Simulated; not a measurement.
Reaction (substitution at a C–B bond): `CB(C)S` + `[CH3][GeH]([SH])[Cl]` → `C[S][GeH]([CH3])[Cl]` + `CBS`

Gas-phase electronic energies from the program, PBE0-D4/def2-TZVP geometries. CCSD(T)/CBS is the MP2 limit (def2-TZVPP, def2-QZVPP) plus CCSD(T) − MP2 in def2-TZVPP, frozen cores. DFT in def2-TZVPP. For Ge outer-core shells are correlated without core-valence functions, which leaves a few kJ/mol of doubt a bond. Scalar relativity is left out up to krypton. One conformer a species, not always the lowest.

`CB(C)S`:

Cartesian coordinates in Å:
```
C -0.140 1.008 -0.867
B 0.071 0.027 0.337
C -0.052 -1.526 0.155
S 0.485 0.608 1.985
H -0.974 0.688 -1.500
H 0.752 0.961 -1.505
H -0.289 2.053 -0.592
H 0.258 -2.120 1.016
H -1.098 -1.774 -0.063
H 0.518 -1.857 -0.720
H 0.468 1.932 1.754
```

`[CH3][GeH]([SH])[Cl]`:

Cartesian coordinates in Å:
```
C -0.127 -1.143 0.472
Ge 0.556 0.426 -0.437
S -0.171 2.306 0.476
Cl -0.119 0.292 -2.490
H 0.192 -1.133 1.515
H 0.249 -2.042 -0.018
H -1.217 -1.144 0.428
H 2.084 0.547 -0.481
H -1.447 1.892 0.535
```

`C[S][GeH]([CH3])[Cl]`:

Z-matrix (Å, degrees):
```
C
S 1 1.816
H 1 1.091 2 111.4
H 1 1.090 2 106.3 3 118.1
H 1 1.090 2 111.9 3 -123.7
Ge 2 2.211 1 98.0 3 57.4
Cl 6 2.156 2 105.4 1 -167.0
C 6 1.941 2 113.3 1 75.5
H 6 1.541 2 109.4 1 -51.4
H 8 1.090 6 109.2 2 57.7
H 8 1.091 6 110.0 2 -62.1
H 8 1.091 6 109.8 2 177.8
```

`CBS`:

Z-matrix (Å, degrees):
```
C
B 1 1.558
H 1 1.096 2 109.5
H 1 1.096 2 109.6 3 115.0
H 1 1.092 2 115.2 3 -122.5
S 2 1.782 1 119.7 3 122.5
H 2 1.195 1 121.8 3 -57.5
H 6 1.343 2 98.9 1 -180.0
```

| level | ΔE (kJ/mol) |
| --- | --- |
| revPBE-D4 | 61.2 |
| B2PLYP | 63.4 |
| PBE-QIDH | 65.7 |
| HF/def2-TZVPP | 62.0 |

(1) What does CCSD(T)/CBS give? (Estimate.)

Largest T1 diagnostic among the species: 0.013.

Answers

(1) The calculation gave: +63.4 kJ/mol. The listed levels differ from it by -2.2, 0.0, 2.3, -1.4 kJ/mol.

From BLYP to BHLYP (50 % exact exchange), in def2-TZVPP and without D4, ΔE moves by +3.4 kJ/mol. At CCSD(T), def2-SVP lies +7.5 kJ/mol from the extrapolated value and def2-TZVPP +1.4 kJ/mol. Leaving LDA and LC-ωPBE aside and taking each functional with its dispersion term where it has one, the values, not all of them listed here, spread over 9.8 kJ/mol, from BLYP-D4 to B97M-V. LDA lies +7.3 kJ/mol from PBE without D4.

CCSD(T)/CBS has its own doubt, a few kJ/mol and more with outer-core shells, so smaller differences from it don't rank the levels.

Wall times of runs on species here (8 to 12 atoms): BLYP-D4/def2-TZVPP single point (4 runs), 1.6 to 3.3 s each on 2 to 3 threads, plus one NVIDIA H100 GPU for one of the runs; CCSD(T)/def2-SVP single point (4 runs), 1.2 to 8.1 s each on 2 to 3 threads, plus one NVIDIA H100 GPU for one of the runs; MP2/def2-QZVPP single point (3 runs), 3.7 to 30 s each on 2 threads, plus one NVIDIA H100 GPU for one of the runs; CCSD(T)/def2-QZVPP single point, 5.9 min on one NVIDIA H100 GPU, with 3 threads. The processor was AMD EPYC 7R13 (where recorded). Some hosts and some GPUs were shared, and the program was a development build.
